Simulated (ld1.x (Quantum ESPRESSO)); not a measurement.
**Transferability test, PAW potential for Sn**

ld1.x (Quantum ESPRESSO) 7.5 input, shortened:

```
&input
   title='Sn', zed=50., rel=1, dft='PBE', iswitch=3,
   config='[Kr] 4d10 5s2 5p2'
 /
 &inputp
   pseudotype=3, lpaw=.true., tm=.true., lloc=-1, rcloc=1.10,
   nlcc=.true., new_core_ps=.true., rcore=1.15,
   which_augfun='BESSEL', rmatch_augfun=1.10
 /
6
4S  1  0   2.00   0.00  1.10  1.35  0.0
5S  2  0   2.00   0.00  1.10  1.35  0.0
4P  2  1   6.00   0.00  1.15  1.40  0.0
5P  3  1   2.00   0.00  1.15  1.40  0.0
4D  3  2  10.00   0.00  1.15  1.40  0.0
4D  3  2   0.00   3.35  1.15  1.40  0.0
 &test
   configts(1)='4s2 4p6 4d10 5s2 5p2'
 /
```

Energies are relative to the spin-unpolarised reference configuration 4s2 4p6 4d10 5s2 5p2; without spin polarisation the order of configurations can differ from experiment.

Its overlap operator is not positive definite in a basis up to 400 Ry (lowest eigenvalue p -0.05, d -0.90), so the file is unfit for use: the generalised eigenproblem breaks down once the basis is large enough, and its test numbers describe a broken file.

```json
{"valence configuration": "4s2 4p6 4d10 5s2 5p1", "charge": "+1", "ΔE all-electron (eV)": "6.875", "error AE − PS (meV)": "-1.1"}
{"valence configuration": "4s2 4p6 4d10 5s2 5p0", "charge": "+2", "ΔE all-electron (eV)": "20.827", "error AE − PS (meV)": "-3.5"}
{"valence configuration": "4s2 4p6 4d10 5s1 5p0", "charge": "+3", "ΔE all-electron (eV)": "51.798", "error AE − PS (meV)": "-9.3"}
{"valence configuration": "4s2 4p6 4d9 5s2 5p2", "charge": "+1", "ΔE all-electron (eV)": "32.691", "error AE − PS (meV)": "+15"}
{"valence configuration": "4s1 4p6 4d10 5s2 5p2", "charge": "+1", "ΔE all-electron (eV)": "142.185", "error AE − PS (meV)": "-2.8"}
{"valence configuration": "4s2 4p6 4d10 5s0 5p4", "charge": "0", "ΔE all-electron (eV)": "14.186", "error AE − PS (meV)": "+5.1"}
{"valence configuration": "4s2 4p6 4d10 5s2 5p2.3", "charge": "-0.3", "ΔE all-electron (eV)": "-0.849", "error AE − PS (meV)": "+0.1"}
```

Levels in the configuration 4s2 4p6 4d10 5s2 5p2.3:

```csv
level,all-electron (eV),pseudo (eV)
4s,-131.919,-131.917
4p,-87.689,-87.687
4d,-23.829,-23.828
5s,-8.659,-8.659
5p,-1.994,-1.994
```

The ghost test of this file was not conclusive.

The run behind this took 2.2 s (wall time) on one thread (processor not recorded).
